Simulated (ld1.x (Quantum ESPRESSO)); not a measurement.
Pseudopotential generation for Ho: TM, PBE, scalar-relativistic.

ld1.x (Quantum ESPRESSO) 7.5 was run on this input:

```
&input
   title='Ho', zed=67., rel=1, dft='PBE', iswitch=3,
   config='[Xe] 4f11 5d0 6s1 6p1',
   nld=4, rlderiv=2.05, eminld=-6.0, emaxld=5.0, deld=0.02
 /
 &inputp
   pseudotype=2, tm=.true., lloc=-1, rcloc=1.05,
   nlcc=.true., rcore=0.50,
   file_pseudopw='Ho.UPF', file_wfcaegen='ae.wfc', file_wfcncgen='nc.wfc', file_beta='beta', file_chi='chi'
 /
4
5S  1  0   2.00   0.00  1.90  1.90  0.0
5P  2  1   6.00   0.00  1.35  1.35  0.0
5D  3  2   0.00   0.00  0.55  0.55  0.0
4F  4  3  11.00   0.00  1.05  1.05  0.0
 &test
   configts(1)='4f11 5s2 5p6 5d0 6s1 6p1'
 /
```

Command:

```bash
ld1.x < Ho.in > Ho.out
```

Output (shortened: banner, matrices, multipoles, cross overlaps and the repeated all-electron block are left out):

```
[... start of the log left out ...]

      Wfc   5P  rcut= 1.344  Using Troullier-Martins method

      Wfc   5D  rcut= 0.546  Using Troullier-Martins method

      Wfc   4F  rcut= 1.046  Using Troullier-Martins method

       Warning: n=2, l=0 expected 1 nodes, found 2
       Setting wfc to zero for this iteration
       (This warning will only be printed once per wavefunction)

     ------------------- End of pseudopotential generation -------------------

     Computing logarithmic derivative in   2.04230

       Warning: n=4, l=3 expected 0 nodes, found 1
       Setting wfc to zero for this iteration
       (This warning will only be printed once per wavefunction)

       Warning: n=1, l=0 expected 0 nodes, found 2
       Setting wfc to zero for this iteration
       (This warning will only be printed once per wavefunction)

       Warning: n=2, l=1 expected 0 nodes, found 2
       Setting wfc to zero for this iteration
       (This warning will only be printed once per wavefunction)

     [... 2 repeated lines left out ...]
       (This warning will only be printed once per wavefunction)

 %%%%%%%%%%%%%%%%%%%%%%%%%%%%%%%%%%%%%%%%%%%%%%%%%%%%%%%%%%%%%%%%%%%%%%%%%%%%%%
     Error in routine run_pseudo (1):
     Errors in PS-KS equation
 %%%%%%%%%%%%%%%%%%%%%%%%%%%%%%%%%%%%%%%%%%%%%%%%%%%%%%%%%%%%%%%%%%%%%%%%%%%%%%

     stopping ...
```

The run stopped because the pseudo-atom solver did not find the valence states with the expected number of nodes, which is the usual sign of a ghost state.

The run took about 0.9 s on one core of a shared server CPU.
